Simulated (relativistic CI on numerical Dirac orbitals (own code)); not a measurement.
## Pu5+: 5f valence photoemission

Computed with this model: Dirac-Coulomb-Breit CI, KLI orbitals optimised for each configuration, a model potential for QED, multiplet model of photoemission in the sudden approximation, unscaled Slater integrals; configurations [Rn] 5f3 → [Rn] 5f2; 80 K; Lorentzian 0.28 eV and Gaussian 0.3 eV FWHM. Energies are those of the free ion, without screening or charge transfer. The energies are binding energies and can lie tens of eV above those of solids. S is read from ⟨S²⟩ = S(S + 1).

free ion: ground-state S = 1.39, centroid 67.05 eV. Peaks (eV, height): 66.8 (100), 67.7 (37).

Strongest unbroadened transitions for free ion:

| Energy (eV) | Relative strength |
| --- | --- |
| 66.76 | 100.0 |
| 67.71 | 28.4 |
| 67.88 | 6.7 |
| 68.51 | 0.4 |
| 68.53 | 1.6 |
| 68.86 | 0.2 |
| 69.82 | 0.1 |
| 70.99 | 0.0 |
